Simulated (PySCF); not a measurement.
Intended: C5H13AlO, triplet, geometry from GFN2-xTB (such geometries of metal compounds can be far from the true shape) (a higher spin typed on purpose: for a closed-shell molecule this is an excited state), CASSCF(10,8)/STO-3G run with PySCF.

PySCF was given this input:
```python
from pyscf import gto, scf, mcscf
import numpy

mol = gto.Mole()
mol.atom = '''
    Al    0.753107    0.178107    1.267614
    C    -1.043511   -0.273915    2.427183
    H    -0.993539   -1.357799    2.449765
    H    -1.960946    0.055457    1.953262
    H    -0.937959    0.139421    3.421847
    C    -0.047664    2.202290    1.467361
    H     0.671812    2.755468    0.872268
    H    -0.006794    2.505438    2.505421
    H    -1.045307    2.311990    1.058041
    O     0.605477   -0.364737   -0.298832
    C     0.371206   -0.772625   -1.611221
    C     0.117333    0.443392   -2.501263
    C    -0.813268   -1.737071   -1.657570
    H     1.270382   -1.296086   -1.972303
    H    -0.771831    0.967166   -2.157159
    H    -0.023597    0.135480   -3.534409
    H     0.963659    1.124057   -2.444495
    H    -0.620419   -2.588190   -1.008573
    H    -1.709445   -1.230124   -1.306531
    H    -0.974794   -2.092199   -2.672395
'''
mol.basis = 'sto-3g'
mol.charge = 0
mol.spin = 2
mol.verbose = 4
mol.build()

mf = scf.ROHF(mol)
mf.kernel()
mc = mcscf.CASSCF(mf, 8, 11)
mc.fix_spin_(ss=2.0)
mc.kernel()
occ = numpy.linalg.eigvalsh(mc.fcisolver.make_rdm1(mc.ci, mc.ncas, mc.nelecas))[::-1]
ss = mc.fcisolver.spin_square(mc.ci, mc.ncas, mc.nelecas)[0]
print('natural occupations', occ.round(4), ' <S^2>', round(ss, 4))
```

Output, abridged:

```
num. doubly occ = 31  num. singly occ = 2
Set gradient conv threshold to 3.16228e-05
init E= -507.86718641471
  HOMO = -0.0327726055230786  LUMO = 0.294067082607266  gap/eV = 8.89376
cycle= 1 E= -507.197884540215  delta_E= 0.669  |g|= 0.566  |ddm|= 3.63
  HOMO = 0.11098985634421  LUMO = 0.558734503277563  gap/eV = 12.18375
cycle= 2 E= -507.129330082451  delta_E= 0.0686  |g|= 0.657  |ddm|= 1.45
  HOMO = 0.0978845073239361  LUMO = 0.512831564231893  gap/eV = 11.29128
cycle= 3 E= -507.318071611458  delta_E= -0.189  |g|= 0.226  |ddm|= 1.18
  HOMO = 0.0789780084968692  LUMO = 0.521471807589262  gap/eV = 12.04087
cycle= 4 E= -507.335363397115  delta_E= -0.0173  |g|= 0.113  |ddm|= 0.178
  HOMO = 0.0761430867668681  LUMO = 0.515271514488802  gap/eV = 11.94929
cycle= 5 E= -507.34038298723  delta_E= -0.00502  |g|= 0.0479  |ddm|= 0.129
  HOMO = 0.0776024976713886  LUMO = 0.515562142275798  gap/eV = 11.91749
cycle= 6 E= -507.341363800585  delta_E= -0.000981  |g|= 0.0134  |ddm|= 0.0537
  HOMO = 0.0764526891137071  LUMO = 0.513902960399329  gap/eV = 11.90363
cycle= 7 E= -507.341472309931  delta_E= -0.000109  |g|= 0.00224  |ddm|= 0.0247
  HOMO = 0.0764178533145875  LUMO = 0.513706882953937  gap/eV = 11.89924
cycle= 8 E= -507.341481142438  delta_E= -8.83e-06  |g|= 0.000582  |ddm|= 0.00852
  HOMO = 0.0764981660437444  LUMO = 0.513777646937065  gap/eV = 11.89898
cycle= 9 E= -507.341482299838  delta_E= -1.16e-06  |g|= 0.000114  |ddm|= 0.00411
  HOMO = 0.0764839340389197  LUMO = 0.513761201747488  gap/eV = 11.89892
cycle= 10 E= -507.341482343701  delta_E= -4.39e-08  |g|= 8.18e-05  |ddm|= 0.000602
  HOMO = 0.0764859706251556  LUMO = 0.513762144132855  gap/eV = 11.89889
cycle= 11 E= -507.3414823635  delta_E= -1.98e-08  |g|= 6.84e-05  |ddm|= 0.00027
  HOMO = 0.0764849983821941  LUMO = 0.513760750472123  gap/eV = 11.89888
cycle= 12 E= -507.341482406697  delta_E= -4.32e-08  |g|= 6.94e-05  |ddm|= 0.000649
  HOMO = 0.0764846988387052  LUMO = 0.513760547434835  gap/eV = 11.89888
cycle= 13 E= -507.34148243828  delta_E= -3.16e-08  |g|= 5.86e-05  |ddm|= 0.000531
  HOMO = 0.0764863030135643  LUMO = 0.513762282812007  gap/eV = 11.89889
cycle= 14 E= -507.341482548353  delta_E= -1.1e-07  |g|= 2.47e-05  |ddm|= 0.00299
  HOMO = 0.0764861979306499  LUMO = 0.513761604474569  gap/eV = 11.89887
cycle= 15 E= -507.341482560532  delta_E= -1.22e-08  |g|= 3.35e-06  |ddm|= 0.0013
  HOMO = 0.0764863506978523  LUMO = 0.51376150382921  gap/eV = 11.89886
cycle= 16 E= -507.341482560579  delta_E= -4.68e-11  |g|= 1.23e-06  |ddm|= 7.24e-05
  HOMO = 0.0764863490158064  LUMO = 0.513761592760604  gap/eV = 11.89887
Extra cycle  E= -507.341482560581  delta_E= -2.05e-12  |g|= 6.24e-07  |ddm|= 3.07e-06
converged SCF energy = -507.341482560581
Traceback (most recent call last):
  File "input.py", line 37, in <module>
  File "site-packages/pyscf/mcscf/mc1step.py", line 870, in kernel
  File "site-packages/pyscf/mcscf/casci.py", line 875, in check_sanity
  File "site-packages/pyscf/mcscf/casci.py", line 825, in ncore
AssertionError
```

### Question
Find the mistake and give the fix.

### Answer
The active electrons leave an odd number for the core. The run stops with an error: `AssertionError`. Mend: 10 active electrons.
```diff
 mf.kernel()
-mc = mcscf.CASSCF(mf, 8, 11)
+mc = mcscf.CASSCF(mf, 8, 10)
 mc.fix_spin_(ss=2.0)
```
The mended run converges to -507.38284 Eh.
